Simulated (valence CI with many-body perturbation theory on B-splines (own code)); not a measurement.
# E1 transitions of Cn⁹⁸⁺

Level of theory: relativistic CI+MBPT: four valence electrons over a frozen Dirac-Fock core [Ne], radial functions for each j: 11 s, 11 p, 10 d, 8 f, 5 g, 2 h, with the one-electron correlation potential Σ1, the two-electron term Σ2, the three-electron term Σ3, Breit, model QED; selected CI, second order for the rest, scaled by the run's own slope (own B-spline code, finite nucleus).

The last digits are not significant, and no measured levels were compared; by estimate large intervals hold to a few tenths of a per cent, small ones and those within an open d or f shell to about a per cent. Among the levels kept, up to 890 cm⁻¹ of a level comes from second order outside the variational space, and about a tenth of that is noise between levels of different J, which matters for small intervals. The start configuration was taken from a lighter ion of the sequence.

Lines 51 to 100 of 546 in falling wavelength, among levels below 10502 eV, chosen from the strongest by gf and those to the six lowest levels. Wavelengths and rates use the calculated energies. Electric multipoles are in the length gauge, E1 and E2 with the static RPA response of the core. Weak lines are less certain than strong ones. Lines between different terms over intervals too small for the method are left out, as are lines whose strength nearly cancels. Where a level lies close to another of its J and parity, the split of strength between their lines is uncertain. The highest levels of a list are the least certain.

Levels are named by their leading jj configuration (3d3/2^4 stands for four electrons in 3d with j = 3/2), which in mixed levels can hold well under half, so a name can repeat and another be missing. Letters in brackets count levels of one name in rising energy.

```tsv
λ vac (Å)	Upper	Lower	A (s⁻¹)	S (a.u.)
13.48	(3s 3p1/2 3d5/2^2) J=4 [b]	(3s 3p1/2 3p3/2 3d5/2) J=3 [d]	2.32e+12	2.53e-02
13.45	(3s^2 3d5/2^2) J=2	(3s^2 3p3/2 3d5/2) J=1	1.77e+12	1.06e-02
13.45	(3s 3p1/2 3d5/2^2) J=3 [b]	(3s 3p1/2 3p3/2 3d5/2) J=3 [d]	1.08e+12	9.04e-03
13.44	(3s 3p3/2^2 3d5/2) J=1 [a]	(3s 3p3/2^3) J=2	1.89e+12	6.80e-03
13.41	(3s^2 3d5/2^2) J=4	(3s^2 3p3/2 3d5/2) J=3	4.74e+12	5.08e-02
13.41	(3s 3p1/2 3p3/2 3d5/2) J=2 [b]	(3s 3p1/2 3p3/2^2) J=2 [b]	9.70e+11	5.77e-03
13.40	(3s 3p1/2 3d5/2^2) J=3 [b]	(3s 3p1/2 3p3/2 3d5/2) J=2 [c]	1.64e+12	1.36e-02
13.40	(3s 3p1/2 3d3/2 3d5/2) J=4 [c]	(3s 3p1/2 3p3/2 3d3/2) J=3 [b]	1.44e+12	1.54e-02
13.40	(3s 3p3/2^2 3d5/2) J=3 [a]	(3s 3p3/2^3) J=2	1.13e+12	9.43e-03
13.37	(3p1/2^2 3d5/2^2) J=2	(3p1/2^2 3p3/2 3d5/2) J=1	9.92e+11	5.85e-03
13.33	(3s 3p1/2 3d5/2^2) J=2 [b]	(3s 3p1/2 3p3/2 3d5/2) J=1 [c]	9.82e+11	5.74e-03
13.32	(3p1/2^2 3d3/2 3d5/2) J=4	(3p1/2^2 3p3/2 3d3/2) J=3	1.88e+12	1.98e-02
13.31	(3s 3p1/2 3d5/2^2) J=4 [a]	(3s 3p1/2 3p3/2 3d5/2) J=3 [a]	3.80e+12	3.98e-02
13.31	(3p1/2^2 3d5/2^2) J=4	(3p1/2^2 3p3/2 3d5/2) J=3	2.66e+12	2.78e-02
13.30	(3s 3p1/2 3d5/2^2) J=1 [a]	(3s 3p1/2 3p3/2 3d5/2) J=1 [c]	1.19e+12	4.15e-03
13.29	(3s 3p1/2 3p3/2 3d5/2) J=3 [c]	(3s 3p1/2 3p3/2^2) J=2 [b]	6.40e+11	5.19e-03
13.29	(3s 3p1/2 3d3/2 3d5/2) J=2 [d]	(3s 3p1/2 3p3/2 3d3/2) J=1 [d]	1.55e+12	8.98e-03
13.28	(3s^2 3p3/2 3d5/2) J=2	(3s^2 3p3/2^2) J=2	2.19e+12	1.26e-02
13.28	(3s^2 3d3/2 3d5/2) J=3	(3s^2 3p3/2 3d3/2) J=2	3.08e+12	2.49e-02
13.28	(3s 3p1/2 3d5/2^2) J=2 [a]	(3s 3p1/2 3p3/2 3d5/2) J=1 [a]	9.93e+11	5.73e-03
13.26	(3s 3p1/2 3d5/2^2) J=5	(3s 3p1/2 3p3/2 3d5/2) J=4 [b]	2.30e+12	2.92e-02
13.25	(3s 3p1/2 3d3/2 3d5/2) J=3 [a]	(3s 3p1/2 3p3/2 3d3/2) J=3 [a]	5.34e+11	4.29e-03
13.25	(3p1/2^2 3d3/2 3d5/2) J=3	(3p1/2^2 3p3/2 3d3/2) J=2	1.27e+12	1.02e-02
13.23	(3s 3p1/2 3d3/2 3d5/2) J=3 [b]	(3s 3p1/2 3p3/2 3d3/2) J=2 [b]	1.43e+12	1.15e-02
13.22	(3s 3p3/2^2 3d5/2) J=1 [b]	(3s 3p3/2^3) J=1	3.85e+12	1.32e-02
13.20	(3s 3p1/2^2 3d5/2) J=2	(3s^2 3p1/2 3d3/2) J=2	4.53e+09	2.57e-05
13.19	(3s^2 3p1/2 3d5/2) J=2	(3s^2 3p1/2 3p3/2) J=2	4.03e+11	2.28e-03
13.18	(3p1/2^2 3p3/2 3d5/2) J=2	(3p1/2^2 3p3/2^2) J=2	1.48e+12	8.35e-03
13.16	(3s 3p1/2 3p3/2 3d5/2) J=3 [b]	(3s 3p1/2 3p3/2^2) J=3	2.30e+12	1.81e-02
13.16	(3s 3p1/2 3d3/2 3d5/2) J=3 [d]	(3s 3p1/2 3p3/2 3d3/2) J=2 [d]	1.77e+12	1.39e-02
13.15	(3s^2 3d5/2^2) J=2	(3s^2 3p3/2 3d5/2) J=3	8.93e+11	5.02e-03
13.14	(3s 3p1/2 3p3/2 3d5/2) J=2 [a]	(3s 3p1/2 3p3/2^2) J=2 [a]	2.13e+12	1.20e-02
13.14	(3s 3p1/2 3d3/2 3d5/2) J=4 [a]	(3s 3p1/2 3p3/2 3d3/2) J=3 [a]	1.15e+12	1.16e-02
13.13	(3s 3p1/2 3d3/2 3d5/2) J=3 [c]	(3s 3p1/2 3p3/2 3d3/2) J=2 [c]	3.16e+12	2.47e-02
13.12	(3s^2 3p1/2 3d5/2) J=3	(3s^2 3p1/2 3p3/2) J=2	3.06e+12	2.38e-02
13.11	(3s 3p1/2^2 3d5/2) J=2	(3s 3p1/2^2 3p3/2) J=1	2.10e+12	1.17e-02
13.09	(3p1/2^2 3d3/2 3d5/2) J=2	(3p1/2^2 3p3/2 3d3/2) J=1	1.56e+12	8.65e-03
13.08	(3s 3p1/2 3d5/2^2) J=1 [b]	(3s 3p1/2 3p3/2 3d5/2) J=2 [d]	2.17e+12	7.19e-03
13.08	(3s 3p1/2 3d5/2^2) J=4 [b]	(3s 3p1/2 3p3/2 3d5/2) J=4 [c]	1.25e+12	1.24e-02
13.08	(3s^2 3d3/2 3d5/2) J=2	(3s^2 3p3/2 3d3/2) J=2	1.27e+12	7.02e-03
13.08	(3s 3p1/2 3d3/2 3d5/2) J=1 [c]	(3s^2 3d3/2^2) J=0 [a]	1.22e+12	4.04e-03
13.06	(3s 3p1/2 3p3/2 3d5/2) J=2 [d]	(3s 3p1/2 3p3/2^2) J=1 [b]	3.80e+12	2.09e-02
13.06	(3s 3p1/2 3d3/2 3d5/2) J=2 [b]	(3s 3p1/2 3p3/2 3d3/2) J=2 [b]	1.54e+12	8.45e-03
13.06	(3s^2 3p3/2 3d5/2) J=1	(3s^2 3p3/2^2) J=0	3.34e+12	1.10e-02
13.05	(3s 3p1/2 3d5/2^2) J=4 [b]	(3s 3p1/2 3p3/2 3d5/2) J=3 [c]	6.56e+11	6.47e-03
13.05	(3s^2 3d3/2 3d5/2) J=2	(3s^2 3p3/2 3d3/2) J=1	2.32e+12	1.27e-02
13.04	(3s 3p1/2 3p3/2 3d5/2) J=4 [b]	(3s 3p1/2 3p3/2^2) J=3	1.98e+12	1.95e-02
13.03	(3s 3p3/2^2 3d5/2) J=2 [a]	(3s 3p3/2^3) J=2	4.29e+12	2.34e-02
13.02	(3s 3p1/2 3d3/2 3d5/2) J=2 [a]	(3s 3p1/2 3p3/2 3d3/2) J=1 [a]	1.72e+12	9.38e-03
13.02	(3s 3p1/2 3d5/2^2) J=3 [b]	(3s 3p1/2 3p3/2 3d5/2) J=3 [c]	8.38e+11	6.38e-03
```

The run behind this took 2.2 min (wall time) on one thread of Arm Neoverse V2. The host was shared with other jobs.
